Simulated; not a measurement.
`C[CH](C)[AlH][NH2]` + `OCC[SiH2]S` → `[NH2][AlH][SiH2]S` + `CC(C)CCO`  (formal exchange of groups at the Al–C bond)

Gas-phase electronic energies from the program, PBE0-D4/def2-TZVP geometries. CCSD(T)/CBS is the MP2 limit (def2-TZVPP, def2-QZVPP) plus CCSD(T) − MP2 in def2-TZVPP, frozen cores. DFT in def2-TZVPP. One conformer a species, not always the lowest.

`C[CH](C)[AlH][NH2]`:

Z-matrix (Å, degrees):
```
C
C 1 1.527
H 1 1.094 2 112.3
H 1 1.095 2 111.5 3 120.4
H 1 1.097 2 111.5 3 -120.4
C 2 1.530 1 111.2 3 176.1
Al 2 1.968 1 113.3 3 -57.6
H 2 1.101 1 107.8 3 58.9
H 6 1.096 2 111.5 1 61.5
H 6 1.097 2 111.4 1 -57.6
H 6 1.094 2 112.3 1 -178.0
N 7 1.771 2 119.7 1 2.7
H 7 1.590 2 123.3 1 -176.7
H 12 1.007 7 124.7 2 -179.7
H 12 1.007 7 125.1 2 0.1
```

`OCC[SiH2]S`:

Z-matrix (Å, degrees):
```
C
C 1 1.513
O 1 1.419 2 108.2
H 1 1.098 2 110.7 3 121.0
H 1 1.098 2 109.6 3 -120.3
Si 2 1.883 1 112.7 3 53.6
H 2 1.095 1 109.2 3 174.0
H 2 1.094 1 110.5 3 -68.4
H 3 0.960 1 108.9 2 -175.0
S 6 2.134 2 113.2 1 -83.8
H 6 1.487 2 110.4 1 159.7
H 6 1.489 2 108.3 1 41.0
H 10 1.345 6 92.4 2 50.5
```

`[NH2][AlH][SiH2]S`:

Cartesian coordinates in Å:
```
N -0.816 0.757 -2.042
Al -0.815 0.540 -0.289
Si 0.711 -1.077 0.735
S 1.766 -0.046 2.314
H -0.241 0.240 -2.687
H -1.378 1.430 -2.539
H -1.772 1.461 0.580
H 0.065 -2.316 1.262
H 1.807 -1.523 -0.170
H 0.673 0.534 2.837
```

`CC(C)CCO`:

Z-matrix (Å, degrees):
```
C
C 1 1.521
H 1 1.095 2 110.8
H 1 1.094 2 111.5 3 119.8
H 1 1.093 2 111.3 3 -119.7
C 2 1.522 1 110.7 3 61.8
C 2 1.526 1 110.2 3 -62.8
H 2 1.096 1 108.3 3 179.9
H 6 1.095 2 110.8 1 -64.6
H 6 1.093 2 110.8 1 54.8
H 6 1.092 2 112.0 1 174.7
C 7 1.517 2 115.2 1 -174.1
H 7 1.098 2 109.4 1 63.6
H 7 1.099 2 108.9 1 -51.7
O 12 1.414 7 113.3 2 57.3
H 12 1.099 7 109.5 2 -178.5
H 12 1.092 7 110.7 2 -60.9
H 15 0.961 12 108.2 7 60.3
```

CCSD(T)/CBS gives +7.7 kJ/mol.

(1) Another level gave -0.5 kJ/mol. Which?
A. SCS-MP2/def2-TZVPP
B. HF/def2-TZVPP
C. PBE/def2-TZVPP
D. ωB97M-V/def2-TZVPP

Largest T1 diagnostic among the species: 0.013.

## Answers

(1) C. PBE -0.5, SCS-MP2/def2-TZVPP 11.9, ωB97M-V 17.1, HF/def2-TZVPP 4.1 kJ/mol.

The D4 term adds +3.8 kJ/mol with B3LYP and +1.9 kJ/mol with PBE0; it sums over pairs of atoms, weighted by their polarisabilities, and B3LYP, whose exchange is more repulsive, gets the larger term.

B3LYP here is the variant with VWN-RPA as its local correlation; programs differ in this.

CCSD(T)/CBS has its own doubt, a few kJ/mol and more with outer-core shells, so smaller differences from it don't rank the levels.

Wall-clock times of runs on species here (10 to 18 atoms): PBE0-D4/def2-TZVPP single point (4 runs), 2.9 to 7 s each on 2 to 4 threads, plus one NVIDIA H100 GPU for 2 of the runs; wB97M-V/def2-TZVPP single point (4 runs), 8 to 17 s each on 2 to 4 threads, plus one NVIDIA H100 GPU for 2 of the runs; PBE0-D4/def2-TZVP relaxation (4 runs), 10 to 67 s each on 2 to 4 threads, plus one NVIDIA H100 GPU for 2 of the runs; PBE0-D4/def2-TZVP vibrational analysis (2 runs), 2.7 to 3.3 min each on 2 threads, plus one NVIDIA H100 GPU for one of the runs. They ran on various AMD EPYC, Arm Neoverse and Intel Xeon processors. The hosts and some GPUs were shared, and the program was a development build.
